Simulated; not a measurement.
Input:

Input:
```yaml
crystal:
  periodic: [false, false, false]
  atoms:
    - {symbol: Cl, position_ang: [-0.00000000, -0.00000000, -1.35530721]}
    - {symbol: Cl, position_ang: [0.00000000, 0.00000000, 1.35530721]}
basis:
  gaussian:
    orbitals: def2-TZVPD
hamiltonian:
  xc: {name: wB97X}
total_charge: -1
magnetization: {spin_polarized: true, initial_magnetization: 1}
```

Task: Which total energy does the run end on?

Result: -920.47845 Eh (wB97X/def2-TZVPD). The basis has 92 functions.
